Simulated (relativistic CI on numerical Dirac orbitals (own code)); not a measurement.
# Line list: Electric-dipole lines, Og LI

Computed by Dirac-Coulomb-Breit CI, orbitals from a KLI potential per configuration, model QED (radiative potential, 1s self-energy scaled to tabulated hydrogen-like ionisation energies up to Z = 110 and extrapolated), unscaled Slater integrals (own radial code, finite nucleus).

CI space (outside the closed core [Kr] 4d10): 4f14.5s2.5p6, 4f14.5s2.5p5.5d, 4f14.5s2.5p5.5f, 4f14.5s.5p6.5d, 4f14.5s2.5p5.5g, 4f14.5s.5p6.5f, 4f14.5s2.5p5.6s, 4f14.5s.5p6.5g, 4f14.5s2.5p5.6p, 4f14.5s2.5p5.6d, 4f14.5s.5p6.6s, 4f13.5s2.5p6.5d, 4f14.5s2.5p5.6f, 4f14.5s2.5p5.7s, 4f14.5s.5p6.6p, 4f14.5p6.5d2, 4f14.5p5.5d3, 4f14.5p5.5d2.5f, 4f14.5p5.5d2.5g, 4f14.5p5.5d2.6s, 4f14.5p6.5f2, 4f14.5p5.5d.5f2, 4f14.5p5.5f3, 4f14.5p5.5f2.5g, 4f14.5p5.5f2.6s, 4f14.5p6.5g2, 4f14.5p5.5d.5g2, 4f14.5p5.5f.5g2, 4f14.5p5.5g3, 4f14.5p5.5g2.6s. Double excitations out of closed p, d and f shells are left out; levels of such configurations are missing from the list, as are those of other unlisted configurations, and high levels can miss mixing partners. These lack a partner that the ground configuration has and come out too high: 4f14.5s2.5p5.6p, 4f14.5s2.5p5.6d, 4f13.5s2.5p6.5d, 4f14.5s2.5p5.6f, 4f14.5s2.5p5.7s.

```csv
λ vac (Å),Lower,Upper,A (s⁻¹),log gf,S velocity/length
20.421,4f14.5s2.5p6 1S_0 [1],4f14.5s2.5p5.6s 1P°_1 [21],1.04e+13,0.29,0.92
21.381,4f14.5s2.5p6 1S_0 [1],4f14.5s2.5p5.5d 3D°_1 [19],1.47e+13,0.48,0.85
23.948,4f14.5s2.5p5.5g 3H°_6 [31],4f14.5s.5p6.5g 3G_5 [104],8.62e+12,0.91,0.89
23.961,4f14.5s2.5p5.5d 3F°_3 [4],4f14.5s.5p6.5d 3D_2 [27],1.02e+13,0.64,0.98
23.972,4f14.5s2.5p5.5f 3G_5 [14],4f14.5s.5p6.5f 3F°_4 [58],8.35e+12,0.81,0.93
23.980,4f14.5s2.5p5.5f 3G_4 [12],4f14.5s.5p6.5f 3F°_3 [57],8.86e+12,0.73,0.94
23.986,4f14.5s2.5p5.5d 3F°_4 [6],4f14.5s.5p6.5d 3D_3 [36],8.82e+12,0.73,1.00
25.735,4f14.5s2.5p5.5d 3F°_3 [4],4f14.5s2.5p5.6p 3D_2 [25],4.01e+12,0.30,0.91
41.248,4f14.5s2.5p5.5d 3D°_2 [5],4f14.5s2.5p5.5f 3F_3 [13],1.89e+12,0.53,0.96
41.258,4f14.5s2.5p5.5d 3P°_1 [3],4f14.5s2.5p5.5f 3D_2 [11],1.40e+12,0.25,0.91
41.447,4f14.5s2.5p5.5d 3F°_3 [4],4f14.5s2.5p5.5f 3G_4 [12],2.32e+12,0.73,0.99
45.056,4f14.5s2.5p5.6p 3D_2 [25],4f14.5s2.5p5.6d 3F°_3 [48],2.73e+12,0.76,1.02
46.003,4f14.5s2.5p6 1S_0 [1],4f14.5s2.5p5.5d 1P°_1 [9],3.43e+12,0.51,0.74
47.891,4f14.5s2.5p5.5d 1D°_2 [7],4f14.5s2.5p5.5f 1F_3 [15],1.38e+12,0.52,0.91
47.985,4f14.5s2.5p5.5d 3F°_4 [6],4f14.5s2.5p5.5f 3G_5 [14],1.66e+12,0.80,0.99
48.161,4f14.5s2.5p5.5d 3D°_3 [8],4f14.5s2.5p5.5f 3F_4 [16],1.51e+12,0.67,0.95
49.748,4f14.5s2.5p5.5f 3G_4 [12],4f14.5s2.5p5.5g 3H°_5 [30],1.27e+12,0.71,1.04
51.532,4f14.5s2.5p5.6s 3P°_2 [20],4f14.5s2.5p5.6p 3D_3 [39],1.80e+12,0.70,1.01
52.325,4f14.5s2.5p5.5f 3G_5 [14],4f14.5s2.5p5.5g 3H°_6 [31],1.14e+12,0.78,1.05
52.386,4f14.5s2.5p5.5f 3F_4 [16],4f14.5s2.5p5.5g 3G°_5 [35],1.08e+12,0.69,0.99
```

Terms are leading LS components. Brackets give the number of a level in order of energy, since labels repeat. The list gives strong lines, with weight on those to low levels, among the lowest 400 of 5906 levels, so that lines to higher ones, which can be the strongest, are missing. Levels whose partners in the same complex of configurations lie outside the list can be far off, and so can their lines. Rates are taken at the computed energies, electric ones in the length gauge. A velocity-to-length ratio far from 1 marks an uncertain rate.

At this charge energies of transitions that change n are usually good to better than 1 %, and those within a shell (Δn = 0) to a few per cent.

Problem. From the table, what is the radiative lifetime of 4f14.5s2.5p5.6s 1P°_1?

Solution. The listed rates from this level add up to about 1.04e+13 s⁻¹, 100 % of its decay; with all channels τ = 9.64e-14 s.

LS names give the leading component of a level, which can be under half, so a name can repeat, a term be missing and a line seem to break the LS rules.

The run behind this took 7.4 s of wall time on one thread of Arm Neoverse V2. The host was shared with other jobs.
